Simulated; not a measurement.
# Molecular dynamics of C$_{4}$H$_{12}$AlCl

input.yaml

```yaml
crystal:
  periodic: [false, false, false]
  atoms:
    - { symbol: Al, position_ang: [-0.045914, 0.360836, -0.069028] }
    - { symbol: H, position_ang: [-0.150158, 0.695249, 1.491506] }
    - { symbol: C, position_ang: [1.731629, 0.358678, -0.948308] }
    - { symbol: H, position_ang: [1.867302, -0.62098, -1.407854] }
    - { symbol: H, position_ang: [1.680702, 1.039712, -1.798423] }
    - { symbol: C, position_ang: [2.958798, 0.703533, -0.066231] }
    - { symbol: H, position_ang: [3.679711, -0.107923, -0.054867] }
    - { symbol: H, position_ang: [3.476641, 1.582731, -0.436984] }
    - { symbol: H, position_ang: [2.700435, 0.907192, 0.96936] }
    - { symbol: C, position_ang: [-1.732491, 0.117552, -1.086643] }
    - { symbol: H, position_ang: [-2.277009, -0.719917, -0.647181] }
    - { symbol: H, position_ang: [-2.366344, 0.985228, -0.891634] }
    - { symbol: C, position_ang: [-1.609269, -0.092758, -2.605367] }
    - { symbol: H, position_ang: [-2.57992, -0.217784, -3.079267] }
    - { symbol: H, position_ang: [-1.123614, 0.75085, -3.088618] }
    - { symbol: H, position_ang: [-1.021001, -0.97531, -2.841749] }
    - { symbol: Cl, position_ang: [0.179114, -2.708331, 1.211308] }
    - { symbol: H, position_ang: [0.101787, -2.21256, 2.375182] }
basis:
  gaussian: { orbitals: "6-31G*" }
hamiltonian:
  xc: hf
md:
  timestep: 0.5
  n_steps: 200
  ensemble: nve
  temperature: 300.0
  initial_velocities: maxwell_boltzmann
  seed: 3828
```

Launched with:

```bash
$ dft run input.yaml --threads 2 --pin off --max-ram 3072MiB --backend cpu --events-out ev --progress --plain --runs-dir out
```

It starts at the highest image of a converged band, a first-order saddle point between two minima.

Output, in part (one step line in 4, the closing report, with atoms numbered from 0):

```
md step     0: t =     0.00 fs  T =   300.0 K  F+E_penalty+E_count = -23397.03290062 eV  E_kin = 0.620448 eV  conserved = -23396.41245263 eV  (33 SCF iters)
md step     4: t =     2.00 fs  T =   208.7 K  F+E_penalty+E_count = -23396.84071773 eV  E_kin = 0.431629 eV  conserved = -23396.40908848 eV  (30 SCF iters)
md step     8: t =     4.00 fs  T =   186.4 K  F+E_penalty+E_count = -23396.79583902 eV  E_kin = 0.385451 eV  conserved = -23396.41038834 eV  (31 SCF iters)
md step    12: t =     6.00 fs  T =   172.0 K  F+E_penalty+E_count = -23396.76613360 eV  E_kin = 0.355639 eV  conserved = -23396.41049463 eV  (30 SCF iters)
md step    16: t =     8.00 fs  T =   150.2 K  F+E_penalty+E_count = -23396.71938257 eV  E_kin = 0.310674 eV  conserved = -23396.40870879 eV  (25 SCF iters)
md step    20: t =    10.00 fs  T =   238.5 K  F+E_penalty+E_count = -23396.90526108 eV  E_kin = 0.493252 eV  conserved = -23396.41200890 eV  (30 SCF iters)
md step    24: t =    12.00 fs  T =   187.2 K  F+E_penalty+E_count = -23396.79670160 eV  E_kin = 0.387133 eV  conserved = -23396.40956836 eV  (31 SCF iters)
md step    28: t =    14.00 fs  T =   176.0 K  F+E_penalty+E_count = -23396.77387777 eV  E_kin = 0.363915 eV  conserved = -23396.40996305 eV  (25 SCF iters)
md step    32: t =    16.00 fs  T =   198.2 K  F+E_penalty+E_count = -23396.82090611 eV  E_kin = 0.409840 eV  conserved = -23396.41106605 eV  (30 SCF iters)
md step    36: t =    18.00 fs  T =   159.7 K  F+E_penalty+E_count = -23396.73909490 eV  E_kin = 0.330350 eV  conserved = -23396.40874538 eV  (25 SCF iters)
md step    40: t =    20.00 fs  T =   226.6 K  F+E_penalty+E_count = -23396.88019902 eV  E_kin = 0.468659 eV  conserved = -23396.41153972 eV  (30 SCF iters)
md step    44: t =    22.00 fs  T =   186.5 K  F+E_penalty+E_count = -23396.79585092 eV  E_kin = 0.385633 eV  conserved = -23396.41021841 eV  (31 SCF iters)
md step    48: t =    24.00 fs  T =   145.0 K  F+E_penalty+E_count = -23396.70918600 eV  E_kin = 0.299818 eV  conserved = -23396.40936828 eV  (25 SCF iters)
md step    52: t =    26.00 fs  T =   179.9 K  F+E_penalty+E_count = -23396.78326682 eV  E_kin = 0.372079 eV  conserved = -23396.41118778 eV  (31 SCF iters)
md step    56: t =    28.00 fs  T =   148.4 K  F+E_penalty+E_count = -23396.71567147 eV  E_kin = 0.306840 eV  conserved = -23396.40883159 eV  (26 SCF iters)
md step    60: t =    30.00 fs  T =   221.8 K  F+E_penalty+E_count = -23396.86979329 eV  E_kin = 0.458734 eV  conserved = -23396.41105922 eV  (30 SCF iters)
md step    64: t =    32.00 fs  T =   220.9 K  F+E_penalty+E_count = -23396.86789017 eV  E_kin = 0.456855 eV  conserved = -23396.41103491 eV  (30 SCF iters)
md step    68: t =    34.00 fs  T =   154.5 K  F+E_penalty+E_count = -23396.72861868 eV  E_kin = 0.319568 eV  conserved = -23396.40905021 eV  (26 SCF iters)
md step    72: t =    36.00 fs  T =   178.0 K  F+E_penalty+E_count = -23396.77928381 eV  E_kin = 0.368087 eV  conserved = -23396.41119716 eV  (31 SCF iters)
md step    76: t =    38.00 fs  T =   137.6 K  F+E_penalty+E_count = -23396.69373510 eV  E_kin = 0.284675 eV  conserved = -23396.40906057 eV  (26 SCF iters)
md step    80: t =    40.00 fs  T =   193.8 K  F+E_penalty+E_count = -23396.81128733 eV  E_kin = 0.400869 eV  conserved = -23396.41041855 eV  (30 SCF iters)
md step    84: t =    42.00 fs  T =   228.1 K  F+E_penalty+E_count = -23396.88323689 eV  E_kin = 0.471697 eV  conserved = -23396.41153996 eV  (31 SCF iters)
md step    88: t =    44.00 fs  T =   164.8 K  F+E_penalty+E_count = -23396.74957970 eV  E_kin = 0.340810 eV  conserved = -23396.40877018 eV  (26 SCF iters)
md step    92: t =    46.00 fs  T =   208.0 K  F+E_penalty+E_count = -23396.84142523 eV  E_kin = 0.430267 eV  conserved = -23396.41115845 eV  (30 SCF iters)
md step    96: t =    48.00 fs  T =   189.1 K  F+E_penalty+E_count = -23396.80084699 eV  E_kin = 0.391076 eV  conserved = -23396.40977064 eV  (30 SCF iters)
md step   100: t =    50.00 fs  T =   206.4 K  F+E_penalty+E_count = -23396.83673167 eV  E_kin = 0.426771 eV  conserved = -23396.40996028 eV  (30 SCF iters)
md step   104: t =    52.00 fs  T =   230.7 K  F+E_penalty+E_count = -23396.88874672 eV  E_kin = 0.477060 eV  conserved = -23396.41168661 eV  (31 SCF iters)
md step   108: t =    54.00 fs  T =   150.6 K  F+E_penalty+E_count = -23396.71999685 eV  E_kin = 0.311398 eV  conserved = -23396.40859852 eV  (26 SCF iters)
md step   112: t =    56.00 fs  T =   192.2 K  F+E_penalty+E_count = -23396.80828376 eV  E_kin = 0.397475 eV  conserved = -23396.41080884 eV  (31 SCF iters)
md step   116: t =    58.00 fs  T =   205.6 K  F+E_penalty+E_count = -23396.83538300 eV  E_kin = 0.425193 eV  conserved = -23396.41018980 eV  (30 SCF iters)
md step   120: t =    60.00 fs  T =   225.8 K  F+E_penalty+E_count = -23396.87654350 eV  E_kin = 0.466919 eV  conserved = -23396.40962400 eV  (30 SCF iters)
md step   124: t =    62.00 fs  T =   277.9 K  F+E_penalty+E_count = -23396.98653013 eV  E_kin = 0.574675 eV  conserved = -23396.41185528 eV  (30 SCF iters)
md step   128: t =    64.00 fs  T =   206.7 K  F+E_penalty+E_count = -23396.83641081 eV  E_kin = 0.427437 eV  conserved = -23396.40897402 eV  (32 SCF iters)
md step   132: t =    66.00 fs  T =   220.4 K  F+E_penalty+E_count = -23396.86643554 eV  E_kin = 0.455836 eV  conserved = -23396.41059939 eV  (31 SCF iters)
md step   136: t =    68.00 fs  T =   219.4 K  F+E_penalty+E_count = -23396.86439019 eV  E_kin = 0.453854 eV  conserved = -23396.41053579 eV  (30 SCF iters)
md step   140: t =    70.00 fs  T =   202.5 K  F+E_penalty+E_count = -23396.82805779 eV  E_kin = 0.418834 eV  conserved = -23396.40922336 eV  (25 SCF iters)
md step   144: t =    72.00 fs  T =   257.9 K  F+E_penalty+E_count = -23396.94493026 eV  E_kin = 0.533328 eV  conserved = -23396.41160196 eV  (31 SCF iters)
md step   148: t =    74.00 fs  T =   213.1 K  F+E_penalty+E_count = -23396.85011778 eV  E_kin = 0.440684 eV  conserved = -23396.40943368 eV  (30 SCF iters)
md step   152: t =    76.00 fs  T =   219.9 K  F+E_penalty+E_count = -23396.86515272 eV  E_kin = 0.454811 eV  conserved = -23396.41034221 eV  (30 SCF iters)
md step   156: t =    78.00 fs  T =   227.4 K  F+E_penalty+E_count = -23396.88102213 eV  E_kin = 0.470224 eV  conserved = -23396.41079829 eV  (30 SCF iters)
md step   160: t =    80.00 fs  T =   193.6 K  F+E_penalty+E_count = -23396.80956982 eV  E_kin = 0.400407 eV  conserved = -23396.40916304 eV  (31 SCF iters)
md step   164: t =    82.00 fs  T =   235.8 K  F+E_penalty+E_count = -23396.89900612 eV  E_kin = 0.487706 eV  conserved = -23396.41130046 eV  (34 SCF iters)
md step   168: t =    84.00 fs  T =   200.1 K  F+E_penalty+E_count = -23396.82370028 eV  E_kin = 0.413913 eV  conserved = -23396.40978726 eV  (31 SCF iters)
md step   172: t =    86.00 fs  T =   195.0 K  F+E_penalty+E_count = -23396.81338757 eV  E_kin = 0.403368 eV  conserved = -23396.41001922 eV  (31 SCF iters)
md step   176: t =    88.00 fs  T =   215.5 K  F+E_penalty+E_count = -23396.85661350 eV  E_kin = 0.445710 eV  conserved = -23396.41090309 eV  (30 SCF iters)
md step   180: t =    90.00 fs  T =   185.1 K  F+E_penalty+E_count = -23396.79212970 eV  E_kin = 0.382792 eV  conserved = -23396.40933750 eV  (32 SCF iters)
md step   184: t =    92.00 fs  T =   218.3 K  F+E_penalty+E_count = -23396.86248260 eV  E_kin = 0.451435 eV  conserved = -23396.41104717 eV  (30 SCF iters)
md step   188: t =    94.00 fs  T =   188.1 K  F+E_penalty+E_count = -23396.79919725 eV  E_kin = 0.388973 eV  conserved = -23396.41022384 eV  (31 SCF iters)
md step   192: t =    96.00 fs  T =   159.8 K  F+E_penalty+E_count = -23396.74019985 eV  E_kin = 0.330512 eV  conserved = -23396.40968763 eV  (31 SCF iters)
md step   196: t =    98.00 fs  T =   181.0 K  F+E_penalty+E_count = -23396.78520751 eV  E_kin = 0.374313 eV  conserved = -23396.41089465 eV  (30 SCF iters)
md step   200: t =   100.00 fs  T =   153.6 K  F+E_penalty+E_count = -23396.72722193 eV  E_kin = 0.317704 eV  conserved = -23396.40951750 eV  (33 SCF iters)
Total energy: -23396.72722193 eV, -859.8138665347 hartree
Atom 0 at    -0.252707     0.574831    -0.175483 Å, force     0.667459    -0.215546     0.445500 eV/Å
Atom 1 at    -0.398701     1.051069     1.373174 Å, force    -0.248108    -0.077188    -0.396778 eV/Å
Atom 2 at     1.625010     0.259901    -0.771429 Å, force     0.201502    -0.373419     0.386909 eV/Å
Atom 3 at     1.602347    -0.638903    -1.403157 Å, force    -0.017084     0.515065    -0.125950 eV/Å
Atom 4 at     1.872147     1.114525    -1.401574 Å, force     0.175303    -0.226968    -0.323360 eV/Å
Atom 5 at     2.777382     0.058828     0.274070 Å, force    -1.504545    -2.082183     0.842955 eV/Å
Atom 6 at     2.392739    -0.290127     1.292962 Å, force     0.619091     0.587922    -1.568641 eV/Å
Atom 7 at     3.480001    -0.721738    -0.068217 Å, force    -0.365570     0.531437     0.208540 eV/Å
Atom 8 at     3.323713     0.938661     0.435827 Å, force     0.693147     1.252438     0.222637 eV/Å
Atom 9 at    -1.861911     0.393462    -1.321536 Å, force    -0.220118     0.017335     0.672542 eV/Å
Atom 10 at    -2.513823    -0.299084    -0.783434 Å, force    -0.210807     0.382144     0.252690 eV/Å
Atom 11 at    -2.305037     1.389132    -1.259117 Å, force    -0.386802    -0.110726     0.068649 eV/Å
Atom 12 at    -1.833173    -0.069776    -2.757151 Å, force     2.419042     0.180865    -0.917328 eV/Å
Atom 13 at    -2.754503    -0.069311    -3.280496 Å, force    -1.102146     0.058214    -0.126342 eV/Å
Atom 14 at    -1.140373     0.542369    -3.361140 Å, force    -0.416955    -0.103611     0.247509 eV/Å
Atom 15 at    -1.409160    -1.064394    -2.839759 Å, force    -0.174992    -0.238848     0.083979 eV/Å
Atom 16 at     0.589158    -2.680565     1.232874 Å, force    -0.138166    -0.158726    -0.133367 eV/Å
Atom 17 at     0.596006    -2.252679     2.420480 Å, force     0.009750     0.061794     0.159855 eV/Å
Dipole moment:    -0.044183     0.025245     0.147084 e Å
```

All steps were run. The conserved energy stayed within 0.22 meV per atom of its start (net change 0.16 meV per atom), so the integration is sound. A run of 0.1 ps of so small a system gives no equilibrium averages. The orbitals stay closed-shell, which can raise the energy where a bond breaks towards radicals; this wasn't checked here.

Between its relaxed ends the band would form Al1–Cl17, H2–H18 and break Al1–H2, Cl17–H18. These pairs go: Al1–Cl17 3.33 → 3.65 Å, H2–H18 3.05 → 3.61 Å, Al1–H2 1.60 → 1.63 Å, Cl17–H18 1.27 → 1.26 Å. In the last frame they stand as before the step (other bonds may differ from the relaxed reactants and products). It ends as C4H11Al + ClH. Pairs count as bonded within 1.25 times the sum of covalent radii (0.12 Å more for H–H).

Last frame:

```xyz
18
Properties=species:S:1:pos:R:3
Al -0.253 0.575 -0.175
H -0.399 1.051 1.373
C 1.625 0.260 -0.771
H 1.602 -0.639 -1.403
H 1.872 1.115 -1.402
C 2.777 0.059 0.274
H 2.393 -0.290 1.293
H 3.480 -0.722 -0.068
H 3.324 0.939 0.436
C -1.862 0.394 -1.321
H -2.514 -0.299 -0.783
H -2.305 1.389 -1.259
C -1.833 -0.070 -2.757
H -2.755 -0.069 -3.280
H -1.140 0.542 -3.361
H -1.409 -1.064 -2.840
Cl 0.589 -2.681 1.233
H 0.596 -2.253 2.421
```

The run took 8.5 min on 2 threads of Arm Neoverse V1, on a shared host, peak memory 0.3 GiB.
